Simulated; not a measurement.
Values are calculated unless marked as measured or tabulated.
The cobalt ion Co3+, 24 electrons, occupied as [Ar] 3d(up 4, down 2) (spins set by hand, not the high-spin state). Level of theory: non-relativistic Kohn-Sham, PBE, spin-polarised, spherical densities, point nucleus (a radial shooting solver on a logarithmic mesh with Libxc functionals).

Normalised radial functions P(r) = r R(r), r in bohr:

```
   r/bohr * 3s up, o 3d up (the largest magnitude, 1.27, reaches the edge; | marks zero, & curves that meet)
 0.003006                             o *
 0.003389                             o *
 0.003821                             o *
 0.004309                             o  *
 0.004858                             o  *
 0.005477                             o  *
 0.006176                             o   *
 0.006963                             o   *
 0.007851                             o   *
 0.008852                             o    *
 0.009981                             o    *
  0.01125                             o     *
  0.01259                             o     *
  0.01419                             o     *
    0.016                             o      *
  0.01804                             o      *
  0.02034                             o       *
  0.02293                             o       *
  0.02586                             o       *
  0.02916                             o       *
  0.03287                             o       *
  0.03706                             o       *
  0.04179                             o      *
  0.04712                             o     *
  0.05312                             o    *
   0.0599                             |o  *
  0.06753                             |o*
  0.07614                             *o
  0.08585                          *  |o
   0.0968                        *    | o
   0.1091                     *       | o
   0.1231                   *         |  o
   0.1387                 *           |   o
   0.1564               *             |    o
   0.1764               *             |     o
   0.1989               *             |      o
   0.2242                 *           |        o
   0.2528                    *        |          o
    0.285                        *    |           o
   0.3214                             |*            o
   0.3624                             |      *        o
   0.4086                             |            *    o
   0.4606                             |                 * o
   0.5194                             |                    o *
   0.5809                             |                    o    *
    0.655                             |                     o    *
   0.7385                             |                    o     *
   0.8327                             |                    o   *
   0.9388                             |                  o *
    1.059                             |                *o
    1.193                             |            *  o
    1.346                             |         *  o
    1.517                             |     *    o
    1.711                             |   *    o
    1.929                             | *    o
    2.175                             |*   o
    2.452                             |*  o
    2.765                             * o
    3.117                             *o
    3.514                             *o
```

3s up: eigenvalue -139.22 eV, 2 radial nodes at r = 0.0746, 0.317 bohr, <r> = 0.776 bohr, 90 % of the charge inside 1.16 bohr. 3d up: eigenvalue -46.450 eV, 0 radial nodes, <r> = 0.930 bohr, 90 % of the charge inside 1.56 bohr.

Timing: the calculation behind this took 0.16 s (wall time) on one thread (processor not recorded).
